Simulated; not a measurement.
Match the barriers

Saddle point of CH10BNO, closed shell (CH₅B ([BH2][CH3]) + H₂O + NH₃ → BNH₄ ([BH2][NH2]) + CH₄ + H₂O; bonds formed: C2–H7, H5–O8; dative contacts that become bonds: B1–N6; bonds broken: B1–C2, H5–N6, H7–O8), PBE0-D4/def2-TZVP structure:

B1  (-0.663, 0.235, -0.679)
C2  (-0.246, -1.417, 0.010)
H3  (-1.002, -0.134, -1.776)
H4  (-1.563, 0.694, -0.013)
H5  (0.908, 0.973, 0.651)
N6  (0.542, 1.209, -0.671)
H7  (0.127, -0.427, 0.790)
O8  (0.877, 0.370, 1.594)
H9  (-0.036, -1.887, 0.985)
H10  (0.503, -1.812, -0.675)
H11  (-1.238, -1.782, -0.243)
H12  (1.247, 0.998, -1.366)
H13  (0.233, 2.159, -0.834)
H14  (0.312, 0.823, 2.225)
(Å)

Program: an electronic-structure code. Basis: def2-TZVPP, with def2-QZVPP for the basis limit. Cores are frozen in the correlated methods. B3LYP uses VWN-RPA correlation. Extrapolation: Hartree–Fock as exp(−7.88 √X), correlation as X^−2.97. Four methods, as single points on the PBE0-D4 structures, gave these electronic barriers from the start structure: 1.795, 1.955, 2.223, 2.804 eV.

(1) The methods were, in alphabetical order, B3LYP-D4, BHLYP-D4, BLYP-D4, HF. Which gave which? (Judge from chemistry; the calculation decides.)

No T1 diagnostic of these runs exceeds 0.011.

## Answers

(1) The calculation gives: BLYP-D4 1.795; B3LYP-D4 1.955; BHLYP-D4 2.223; HF 2.804 eV. For comparison, CCSD(T) at an estimated basis limit (MP2 extrapolated from triple and quadruple zeta, plus CCSD(T) − MP2 in triple zeta) gives 2.076 eV.

The step is the kind of exchange with an N–H group that builds nitride films in atomic layer and chemical vapour deposition.

Labels in which every atom is bracketed show which atoms are joined, not bond orders.

For scale, one of the runs: CCSD(T)/def2-TZVPP, 264 basis functions (an equivalent command: `dft run in.yaml --threads 4`). Hardware: 4 CPU threads, shared host. Wall time 2.4 min; peak host memory 6.8 GiB.
